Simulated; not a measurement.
The lawrencium ion Lr19+, 84 electrons, occupied as [Hg] 5f4 (the NIST ground configuration). Method: scalar-relativistic Kohn-Sham, SCAN, spin-unpolarised, spherical densities, finite nucleus; meta-GGA in the generalised Kohn-Sham scheme; Fermi nuclear charge, rms radius 5.95 fm (estimated from 0.836 A^(1/3) + 0.57 fm); computed with a radial shooting solver on a logarithmic mesh with Libxc functionals.

Normalised radial functions P(r) = r R(r), r in bohr:

```
   r/bohr * 4d, o 5f (the largest magnitude, 1.82, reaches the edge; | marks zero, & curves that meet)
 0.001179                             &
 0.001831                             &
  0.00282                             &
 0.004378                             &
 0.006798                             &
  0.01056                             o*
  0.01639                             o *
  0.02545                             o    *
  0.03951                             |o         *
  0.06086                             | o              *
   0.0945                             |    o           *
   0.1467                           * |         o
   0.2278  *                          |         o
   0.3538   *                        o|
   0.5493            o        *       |
   0.8529            o               *|
    1.314                       o     *
     2.04                            o*
    3.167                             &
    4.918                             &
```

4d: eigenvalue -1545.6 eV, 1 radial node at r = 0.142 bohr, <r> = 0.300 bohr, 90 % of the charge inside 0.442 bohr. 5f: eigenvalue -392.16 eV, 1 radial node at r = 0.344 bohr, <r> = 0.757 bohr, 90 % of the charge inside 1.11 bohr.

Cost: the calculation behind this took 0.14 s of wall time on one thread (processor not recorded).
